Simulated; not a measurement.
Reactions of `CNBB(O)S`.

Program: an electronic-structure code. Geometries: PBE0-D4/def2-TZVP. ΔE: electronic, gas phase. CCSD(T)/CBS adds triple-zeta CCSD(T) − MP2 to the extrapolated MP2 energy (def2 sets, frozen cores). This one scheme is used for every species. DFT in def2-TZVPP. One conformer a species, not always the lowest.

```tsv
reaction	HF/CBS(def2) (kJ/mol)	B2PLYP (kJ/mol)	ωB97X-V (kJ/mol)	CCSD(T)/CBS(def2) (kJ/mol)
`CNBB(O)S` + H₂ → `OBS` + `BNC`	-71	-45	-39	-37
`CNBB(O)S` + `BN` → `OBS` + `BNBNC`	-93	-78	-75	-76
`CNBB(O)S` + CH₃OH → `COB(O)S` + `BNC`	-166	-149	-146	-143
`CNBB(O)S` + H₂O → `CNBO` + `OBS`	-158	-137	-131	-124
`CNBB(O)S` + H₂S → `CNBS` + `OBS`	-93	-85	-81	-80
`CNBB(O)S` + `S[SiH2]Cl` → `OB(S)[SiH2]Cl` + `CNBS`	2	0	-2	1
`CNBB(O)S` + NH₃ → `CNBN` + `OBS`	-124	-107	-102	-98
`CNBB(O)S` → `BB(O)S` + `C=N`	247	280	293	288
`CNBB(O)S` + `CC[SiH3]` → `CNB[SiH3]` + `CCB(O)S`	-15	-13	-15	-14
`CNBB(O)S` + `CON` → `COB(O)S` + `CNBN`	-474	-447	-435	-445
```

Largest T1 diagnostic: 0.014, for `CNBB(O)S`.

Wall-clock times of runs on species here: PBE0-D4/def2-TZVP vibrational analysis (20 runs), 0.15 s to 4.1 min each. They ran on 2 to 4 threads of various AMD EPYC, Arm Neoverse and Intel Xeon processors (where recorded). Some shared hosts; development build.
